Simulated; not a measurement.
`O[Si](F)(Cl)[TeH]`. Total charge 0; spin multiplicity 1. Te: def2 effective core potential.

Cartesian coordinates in Å:
```
O 0.2211 -1.7497 0.1150
Si -0.1312 -0.1907 0.3939
F -0.0310 -0.0309 1.9630
Cl -2.0481 0.2717 -0.1261
Te 1.4781 1.2658 -0.7906
H 0.1171 -2.0834 -0.7780
H 0.3939 2.5170 -0.7772
```

(1) What are the harmonic wavenumbers in cm⁻¹ at PBE0-D4/def2-TZVP (finite differences of forces, unscaled)? (An estimate is asked.)

(2) Is this a minimum?

(3) Give the ideal-gas thermochemistry at 298.15 K and 1 bar (rigid rotor, harmonic oscillator; point group C1, symmetry number 1).

(4) And at 400, 500, 600, 800 and 1000 K?

## Answers

(1) The program gave: 87, 131, 152, 212, 230, 282, 296, 409, 536, 603, 810, 894, 985, 2166, 3921.

(2) Yes, all 15 modes are real.

(3) Zero-point energy 70.1 kJ/mol; H(298) − E = 92.7 kJ/mol; entropy 377.8 J/(mol·K), of which translation 176.6, rotation 123.6, vibration 77.7; G(298) − E = -20.0 kJ/mol. Modes under 100 cm⁻¹ are hindered rotations or soft bends, so the harmonic entropy is rough.

(4) 
```json
{"T (K)": "400", "H − E (kJ/mol)": "104.3", "S (J/mol/K)": "411.3", "G − E (kJ/mol)": "-60.2"}
{"T (K)": "500", "H − E (kJ/mol)": "116.6", "S (J/mol/K)": "438.6", "G − E (kJ/mol)": "-102.8"}
{"T (K)": "600", "H − E (kJ/mol)": "129.4", "S (J/mol/K)": "462.0", "G − E (kJ/mol)": "-147.8"}
{"T (K)": "800", "H − E (kJ/mol)": "156.2", "S (J/mol/K)": "500.6", "G − E (kJ/mol)": "-244.2"}
{"T (K)": "1000", "H − E (kJ/mol)": "184.1", "S (J/mol/K)": "531.7", "G − E (kJ/mol)": "-347.6"}
```

Wall-clock times of runs on this molecule (7 atoms): PBE0-D4/def2-TZVP relaxation, 2.3 min; PBE0-D4/def2-TZVP vibrational analysis, 3.1 min. They ran on 4 threads of Intel Xeon Platinum 8175M. The hosts were shared with other jobs. The program was a development build.
